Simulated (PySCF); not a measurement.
Isomers of C7H13 (doublet state), one GFN2-xTB conformer each. Single-point energies are computed at B3LYP/pcH-1 (PySCF, gas phase, no added dispersion term), electronic only. GFN2-xTB treats the open shell by occupation alone, and not every SCF solution was tested for stability.

```tsv
SMILES	GFN2-xTB relative energy (kJ/mol)
[CH2][C@H](CC)C1CC1	65.7
CC/C=[C]\CCC	87.9
CC/C=[C]\C(C)C	83.6
CCC[C]1C[C@H]1C	66.7
[CH2][C@@H](C=C)CCC	87.9
[CH2]/C=C/CCCC	0.0
```

Conformers: `[CH2:1][C@H:2]([CH2:3][CH3:4])[CH:5]1[CH2:6][CH2:7]1` (doublet state) with H–C1–C2–C3 -149° and 42°, C1–C2–C3–C4 65°, C1–C2–C5–C6 -84°; `[CH3:1][CH2:2]/[CH:3]=[C:4]\[CH2:5][CH2:6][CH3:7]` (doublet state) with C1–C2–C3–C4 120°, C3–C4–C5–C6 144°, C4–C5–C6–C7 63°; `[CH3:1][CH2:2]/[CH:3]=[C:4]\[CH:5]([CH3:6])[CH3:7]` (doublet state) with C1–C2–C3–C4 -123°, C3–C4–C5–C6 -55°; `[CH3:1][CH2:2][CH2:3][C:4]1[CH2:5][C@H:6]1[CH3:7]` (doublet state) with C1–C2–C3–C4 179°, C2–C3–C4–C5 159°; `[CH2:1][C@@H:2]([CH:3]=[CH2:4])[CH2:5][CH2:6][CH3:7]` (doublet state) with H–C1–C2–C3 -79° and 86°, C1–C2–C3–C4 -104°, C1–C2–C5–C6 -179°, C2–C5–C6–C7 179°; `[CH2:1]/[CH:2]=[CH:3]/[CH2:4][CH2:5][CH2:6][CH3:7]` (doublet state) with H–C1–C2–C3 180° and 0°, C2–C3–C4–C5 117°, C3–C4–C5–C6 179°, C4–C5–C6–C7 180°.

Problem. What does B3LYP/pcH-1 give for the same structures?

Solution. 
```tsv
SMILES	B3LYP/pcH-1 E (Eh)	B3LYP/pcH-1 (kJ/mol)	GFN2-xTB (kJ/mol)	point group
[CH2]/C=C/CCCC	-274.55058	0.0	0.0	C1
[CH2][C@@H](C=C)CCC	-274.51878	83.5	87.9	C1
CC/C=[C]\CCC	-274.51378	96.6	87.9	C1
CC/C=[C]\C(C)C	-274.51263	99.7	83.6	C1
[CH2][C@H](CC)C1CC1	-274.50900	109.2	65.7	C1
CCC[C]1C[C@H]1C	-274.50846	110.6	66.7	C1
```

Both levels put the same isomer lowest; measured from each level's own lowest isomer, the values differ by up to 43.9 kJ/mol (CCC[C]1C[C@H]1C: 66.7 against 110.6). As drawn, the highest has a three-membered ring, which the lowest lacks. Neighbours under 21 kJ/mol apart ([CH2][C@@H](C=C)CCC and CC/C=[C]\CCC; CC/C=[C]\CCC and CC/C=[C]\C(C)C; CC/C=[C]\C(C)C and [CH2][C@H](CC)C1CC1; [CH2][C@H](CC)C1CC1 and CCC[C]1C[C@H]1C) can change places with a better method, another conformer or zero-point energy.

Timing: 6 timed runs behind this (inputs of 20 atoms) needed 64 s to 2.8 min of wall time each (median 93 s), on one thread of various AMD EPYC, Arm Neoverse and Intel Xeon processors. The hosts were shared with other jobs, which can slow a run.
